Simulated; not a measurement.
Saddle point of C2H10AlN, closed shell (C₂H₇N (CNC) + AlH₃ → C₂H₈AlN ([CH3][N]([CH3])[AlH2]) + H₂; bonds formed: H2–H5; dative contacts that become bonds: Al1–N6; bonds broken: Al1–H2, H5–N6), PBE0-D4/def2-TZVP structure:

Al1  (-0.276, -1.701, 0.323)
H2  (-1.985, -1.064, 0.100)
H3  (-0.004, -2.664, -0.907)
H4  (-0.158, -2.115, 1.848)
H5  (-1.359, -0.330, -0.017)
N6  (0.022, 0.136, -0.029)
C7  (0.318, 1.062, 1.041)
C8  (0.472, 0.591, -1.325)
H9  (1.399, 1.170, 1.204)
H10  (-0.085, 2.059, 0.827)
H11  (-0.123, 0.713, 1.978)
H12  (0.148, -0.103, -2.104)
H13  (1.568, 0.663, -1.378)
H14  (0.063, 1.583, -1.561)
(Å)

Energies are electronic, without zero-point energy. Barriers and step energies count from the start structure reached by relaxing down the imaginary mode; all methods use the PBE0-D4 structures, on which another method's saddle can fall below an end. Computed with an electronic-structure code (basis: def2-TZVPP, with def2-QZVPP for the basis limit); correlated methods freeze the cores. B3LYP uses VWN-RPA correlation. Extrapolation: Hartree–Fock as exp(−7.88 √X), correlation as X^−2.97.

| method | barrier (kcal/mol) | step energy (kcal/mol) |
| --- | --- | --- |
| SPW92 | 26.12 | 17.00 |
| PBE-D4 | 28.34 | 13.08 |
| BLYP-D4 | 29.69 | 10.84 |
| r2SCAN-D4 | 30.64 | 14.57 |
| B97M-V | 34.81 | 17.16 |
| PBE0-D4 | 32.31 | 15.73 |
| B3LYP-D4 | 32.79 | 13.24 |
| r2SCAN0-D4 | 33.65 | 16.24 |
| BHLYP-D4 | ? | 16.06 |
| CAM-B3LYP-D4 | 34.72 | 15.08 |
| wB97X-V | 35.98 | 16.04 |
| wB97M-V | 35.46 | 14.94 |
| B2PLYP | ? | 13.19 |
| PBE-QIDH | 34.84 | 16.22 |
| RPA on PBE | 35.87 | 14.75 |
| HF | ? | 17.41 |
| MP2 | 33.99 | 13.47 |
| CCSD | 37.95 | 15.86 |
| CCSD(T) | 36.20 | 15.19 |

Problem. Fill in the withheld barriers. (Judge from chemistry; the value comes from the calculation.)

Solution. Computed: HF 46.21; B2PLYP 33.86; BHLYP-D4 37.62 kcal/mol. Each is the energy of the saddle less that of the start structure, by the same method.

For comparison, the barrier by CCSD(T) at an estimated basis limit (MP2 extrapolated from triple and quadruple zeta, plus CCSD(T) − MP2 in triple zeta) is 35.54 kcal/mol.

No T1 diagnostic of these runs exceeds 0.013.

The step is the kind of exchange with an N–H group that builds nitride films in atomic layer and chemical vapour deposition.

Labels in which every atom is bracketed show which atoms are joined, not bond orders.

For scale, one of the runs: CCSD(T)/def2-TZVPP, 275 basis functions, launched by `dft run in.yaml --threads 4 --pin off --events-out ev --progress --plain --max-ram 9574MiB`. Hardware: 4 CPU threads of an Intel Xeon Platinum 8488C, shared host. Wall time 86 s; peak host memory 7.4 GiB.
